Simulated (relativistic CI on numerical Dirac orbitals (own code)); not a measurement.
Calculated at this level of theory: Dirac-Coulomb-Breit CI, KLI orbitals optimised for each configuration, QED by a radiative potential, unscaled Slater integrals (own radial code, finite nucleus).

CI space (outside the closed core 1s2): 2s2.2p3, 2s.2p4, 2p5, 2s2.2p2.3s, 2s2.2p2.3p, 2s2.2p2.3d, 2p4.3s, 2p4.3p, 2p4.3d, 2s.2p3.3s, 2s.2p3.3p, 2s.2p3.3d, 2s2.2p2.4s, 2s2.2p2.4p, 2s2.2p2.4d, 2s2.2p2.4f, 2s2.2p.3s2, 2s2.2p.3s.3p, 2s2.2p.3s.3d, 2s2.2p2.5s, 2s2.2p.3p2, 2s2.2p2.5p, 2s2.2p2.5d, 2s2.2p2.5f, 2s2.2p2.5g, 2s2.2p.3p.3d, 2s.2p3.4s, 2s.2p2.3s2, 2s2.2p.3d2, 2s.2p3.4p, 2s.2p3.4d, 2s.2p3.4f, 2s.2p2.3s.3p, 2s.2p2.3s.3d, 2s.2p2.3p2, 2s.2p2.3p.3d. Levels of other configurations are missing.

At this charge energies of transitions that change n are usually good to better than 1 %, and those within a shell (Δn = 0) to a few per cent.

Outline of the computed level scheme of Es XCIII. Lowest level of each configuration: 2s2.2p3 2P°_3/2 at 0.0 eV; 2s.2p4 4P_5/2 at 6287.8 eV; 2p5 2P°_3/2 at 12850.8 eV; 2s2.2p2.3s 4P_1/2 at 15432.3 eV; 2s2.2p2.3p 2P°_1/2 at 15604.7 eV; 2s2.2p2.3d 2D_3/2 at 17430.6 eV; 2s.2p3.3s 4P°_5/2 at 21699.8 eV; 2s.2p3.3p 2D_5/2 at 21884.0 eV; 2s2.2p2.4s 4P_1/2 at 22633.0 eV.

Some strong electric-dipole decays among the lowest 44 levels: 2s2.2p2.3d 2D_5/2 → 2s2.2p3 2P°_3/2 (5.0e+15 s⁻¹); 2s.2p3.3p 2P_1/2 → 2s2.2p3 2P°_3/2 (2.0e+15 s⁻¹); 2s.2p3.3p 2D_5/2 → 2s2.2p3 2P°_3/2 (2.0e+15 s⁻¹); 2s.2p3.3p 2D_3/2 → 2s2.2p3 2P°_3/2 (1.2e+15 s⁻¹); 2s2.2p2.3s 4P_1/2 → 2s2.2p3 2P°_3/2 (1.1e+15 s⁻¹); 2s2.2p2.3s 2P_1/2 → 2s2.2p3 4S°_3/2 (9.2e+14 s⁻¹); 2s2.2p2.3d 2D_3/2 → 2s2.2p3 2P°_3/2 (8.5e+14 s⁻¹); 2s.2p3.3s 2P°_3/2 → 2s.2p4 4P_5/2 (8.3e+14 s⁻¹).

LS names give the leading component of a level, which can be under half, so a name can repeat, a term be missing and a line seem to break the LS rules.

Time and hardware: the calculation behind this needed 3.2 s of wall time on one thread (processor not recorded).
